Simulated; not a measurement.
Values are calculated unless marked as measured or tabulated.
Problem. Species: Ra XIV. Configuration: [Xe] 4f14 5d(3/2: 3, 5/2: 4). Level of theory: Dirac Kohn-Sham, PBE, spin-unpolarised, spherical densities, finite nucleus; Fermi nuclear charge, rms radius 5.7211 fm (a radial shooting solver on a logarithmic mesh with Libxc functionals).

Spin-orbit splittings of the eigenvalues, e(l+1/2) - e(l-1/2), with zeta = 2 splitting/(2l+1) and mean radii in bohr:

| shell | occ. | splitting (eV) | zeta (eV) | <r> j=l-1/2 | <r> j=l+1/2 |
|---|---|---|---|---|---|
| 2p | 6 | 3075 | 2050 | 0.04921 | 0.05889 |
| 3p | 6 | 700.3 | 466.8 | 0.1480 | 0.1655 |
| 3d | 10 | ? | ? | 0.1431 | 0.1483 |
| 4p | 6 | 178.7 | 119.1 | 0.3426 | 0.3780 |
| 4d | 10 | 33.27 | 13.31 | 0.3770 | 0.3878 |
| 4f | 14 | 8.321 | 2.378 | 0.3826 | 0.3881 |
| 5p | 6 | 41.81 | 27.87 | 0.7501 | 0.8204 |
| 5d | 7 | 6.667 | 2.667 | 0.9069 | 0.9285 |

Estimate the 3d splitting.

Solution. 145.3 eV (zeta = 58.11 eV).

The run behind this needed 0.12 s of wall time on one thread (processor not recorded).
